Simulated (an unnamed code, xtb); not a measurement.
One start, two levels: B7, start arrangement: planar ring.

```xyz
7

B     -0.1021     1.4238    -1.3069
B     -1.5005     1.1484    -0.4185
B     -1.7690     0.0082     0.7850
B     -0.7053    -1.1381     1.3974
B      0.8894    -1.4275     0.9575
B      1.8144    -0.6419    -0.2033
B      1.3731     0.6271    -1.2112
```
Charge 0, spin multiplicity 2.

With GFN2-xTB in xtb the first stationary point (saddle of order 2, 46i, 46i cm⁻¹; D7h, probably held by the symmetry of the start) lies 57.6 kcal/mol below the start; after following the imaginary mode down by a further 0.44 kcal/mol, the network of the start is kept, and the end is planar, 7 bonds (7 B with 2 neighbours); point group Cs.

Problem. What does PBE0-D3(BJ)/def2-TZVP, unrestricted as run in the unnamed code give from the same start?

Solution. A different structure: the first stationary point (minimum) lies 95.1 kcal/mol below the start; the atoms rearrange to a network that is planar, 11 bonds (2 B with 2 neighbours, 2 B with 3 neighbours, 3 B with 4 neighbours); point group C2v.
Distances (Å): B1–B2 1.491, B1–B3 1.721, B1–B7 1.594, B2–B3 1.556, B3–B4 1.644, B3–B7 1.794, B4–B5 1.556, B4–B6 1.720, B4–B7 1.794, B5–B6 1.491, B6–B7 1.594; angles (°): B2–B1–B3 57.4, B2–B1–B7 122.8, B3–B1–B7 65.4, B1–B2–B3 68.7, B1–B3–B2 53.8, B1–B3–B4 116.6, B1–B3–B7 53.9, B2–B3–B4 170.5, B2–B3–B7 107.8, B4–B3–B7 62.7, B3–B4–B5 170.5, B3–B4–B6 116.7, B3–B4–B7 62.7, B5–B4–B6 53.9 (the first ones only). The multiplicity was held at 2; other spin states were not compared, and one may lie lower.
GFN2-xTB: This xTB method has no spin polarisation; the multiplicity only sets the occupations.
PBE0-D3(BJ): Another start of this set ends 28.3 kcal/mol lower at this level (three-dimensional, 12 bonds (6 B with 3 neighbours, 1 B with 6 neighbours); C2v).
PBE0-D3(BJ): <S²> is 0.95 against 0.75 for a pure state. Bonds are judged by distance (1.2 times the sum of covalent radii, 1.32 for bridging hydrogen, 1.5 where pieces are held stiffly; atoms across a flat four-ring of two O, N, S or halogen bridges, and doubly bridged s-block atoms, are not joined).
